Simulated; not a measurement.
# Molecular dynamics of BBrFH₃

The input (input.yaml):

```yaml
crystal:
  periodic: [false, false, false]
  atoms:
    - { symbol: B, position_ang: [0.024952, 0.156318, 0.111913] }
    - { symbol: H, position_ang: [0.019653, -0.202269, 1.374745] }
    - { symbol: F, position_ang: [1.180337, -0.120533, -0.477319] }
    - { symbol: H, position_ang: [-1.046037, -0.019845, -0.391755] }
    - { symbol: Br, position_ang: [0.002226, 2.408527, 0.698581] }
    - { symbol: H, position_ang: [0.077368, 0.862503, 1.408036] }
basis:
  gaussian: { orbitals: def2-SVP }
hamiltonian:
  xc: b3lyp
  dispersion: d4
md:
  timestep: 0.5
  n_steps: 200
  ensemble: nve
  temperature: 100.0
  initial_velocities: maxwell_boltzmann
  seed: 6903
```

Run as:

```bash
$ dft run input.yaml --threads 1 --pin off --max-ram 2048MiB --backend cpu --events-out ev --progress --plain --runs-dir out
```

It starts at the highest image of a converged band, a first-order saddle point between two minima.

Output, in part (step lines, the closing report, with atoms numbered from 0):

```
md step     0: t =     0.00 fs  T =   100.0 K  F+E_penalty+E_count = -73478.58026450 eV  E_kin = 0.051704 eV  conserved = -73478.52856051 eV  (23 SCF iters)
md step     1: t =     0.50 fs  T =    99.3 K  F+E_penalty+E_count = -73478.57988894 eV  E_kin = 0.051330 eV  conserved = -73478.52855866 eV  (22 SCF iters)
md step     2: t =     1.00 fs  T =    97.1 K  F+E_penalty+E_count = -73478.57878094 eV  E_kin = 0.050227 eV  conserved = -73478.52855375 eV  (22 SCF iters)
md step     3: t =     1.50 fs  T =    93.7 K  F+E_penalty+E_count = -73478.57701751 eV  E_kin = 0.048471 eV  conserved = -73478.52854663 eV  (23 SCF iters)
md step     4: t =     2.00 fs  T =    89.3 K  F+E_penalty+E_count = -73478.57471381 eV  E_kin = 0.046176 eV  conserved = -73478.52853772 eV  (23 SCF iters)
md step     5: t =     2.50 fs  T =    84.1 K  F+E_penalty+E_count = -73478.57201066 eV  E_kin = 0.043482 eV  conserved = -73478.52852823 eV  (23 SCF iters)
md step     6: t =     3.00 fs  T =    78.4 K  F+E_penalty+E_count = -73478.56905798 eV  E_kin = 0.040539 eV  conserved = -73478.52851910 eV  (23 SCF iters)
md step     7: t =     3.50 fs  T =    72.5 K  F+E_penalty+E_count = -73478.56600021 eV  E_kin = 0.037489 eV  conserved = -73478.52851107 eV  (22 SCF iters)
[... lines left out ...]
Total energy: -73479.13689452 eV, -2700.3084749257 hartree
Atom 0 at     0.082166    -0.903273    -0.200383 Å, force     0.160191     0.140949    -0.333909 eV/Å
Atom 1 at     0.032290    -1.396770     0.880329 Å, force     0.112884    -0.116627     0.436272 eV/Å
Atom 2 at     1.170196    -0.223818    -0.542694 Å, force    -0.387373    -0.161811     0.065677 eV/Å
Atom 3 at    -0.821999    -1.020593    -0.989565 Å, force     0.084133     0.131601    -0.154124 eV/Å
Atom 4 at    -0.002362     2.566850     0.770315 Å, force     0.134486    -0.294759    -0.189799 eV/Å
Atom 5 at    -0.218056     3.817473     1.395217 Å, force    -0.104321     0.300647     0.175884 eV/Å
Dipole moment:    -0.127109     0.137963     0.129288 e Å
```

The steps, from the saved trajectory:

| time (fs) | T (K) | potential energy less start (eV) | conserved less start (meV/atom) |
| --- | --- | --- | --- |
| 0 | 100 | 0.000 | 0.00 |
| 3 | 78 | 0.011 | 0.01 |
| 6 | 47 | 0.028 | 0.01 |
| 9 | 37 | 0.033 | 0.01 |
| 12 | 51 | 0.025 | 0.01 |
| 15 | 62 | 0.020 | 0.01 |
| 18 | 61 | 0.020 | 0.01 |
| 21 | 56 | 0.023 | 0.01 |
| 24 | 49 | 0.026 | 0.01 |
| 27 | 37 | 0.033 | 0.01 |
| 30 | 32 | 0.035 | 0.01 |
| 33 | 43 | 0.030 | 0.01 |
| 36 | 73 | 0.014 | 0.01 |
| 39 | 117 | -0.009 | 0.01 |
| 42 | 182 | -0.042 | 0.02 |
| 45 | 293 | -0.100 | 0.00 |
| 48 | 403 | -0.157 | 0.00 |
| 51 | 564 | -0.240 | -0.01 |
| 54 | 706 | -0.314 | -0.02 |
| 57 | 784 | -0.354 | 0.02 |
| 60 | 981 | -0.456 | -0.03 |
| 63 | 1094 | -0.514 | 0.02 |
| 66 | 1190 | -0.564 | -0.05 |
| 69 | 1134 | -0.535 | 0.02 |
| 72 | 1209 | -0.574 | -0.02 |
| 75 | 1240 | -0.589 | 0.01 |
| 78 | 1254 | -0.597 | -0.03 |
| 81 | 1166 | -0.551 | 0.01 |
| 84 | 1160 | -0.548 | 0.00 |
| 87 | 1207 | -0.572 | -0.02 |
| 90 | 1195 | -0.566 | 0.00 |
| 93 | 1153 | -0.544 | -0.01 |
| 96 | 1105 | -0.520 | 0.02 |
| 99 | 1183 | -0.560 | -0.04 |

The run went to its last step. The conserved energy stayed within 0.047 meV per atom of its start (net change -0.014 meV per atom), so the integration is sound. The kinetic energy rose, since the run started high on the potential surface and went downhill. It ends in pieces (BFH2 + BrH), so much of that is their flight and rotation, not heat. A run of 0.1 ps of so small a system gives no equilibrium averages. The orbitals stay closed-shell, which can raise the energy where a bond breaks towards radicals; this wasn't checked here.

Between its relaxed ends the band would form B1–Br5, H2–H6 and break B1–H2, Br5–H6. These pairs go: B1–Br5 2.33 → 3.60 Å, H2–H6 1.07 → 5.25 Å, B1–H2 1.31 → 1.19 Å, Br5–H6 1.70 → 1.41 Å. In the last frame they stand as before the step (other bonds may differ from the relaxed reactants and products). It ends as BFH2 + BrH. Pairs count as bonded within 1.25 times the sum of covalent radii (0.12 Å more for H–H).

Last frame:

```xyz
6
Properties=species:S:1:pos:R:3
B 0.082 -0.903 -0.200
H 0.032 -1.397 0.880
F 1.170 -0.224 -0.543
H -0.822 -1.021 -0.990
Br -0.002 2.567 0.770
H -0.218 3.817 1.395
```

The run took 9.7 min on 1 thread of Intel(R) Xeon(R) Platinum 8259CL CPU @ 2.50GHz (Skylake/Cascade Lake) (shared host), peak memory 0.17 GiB.
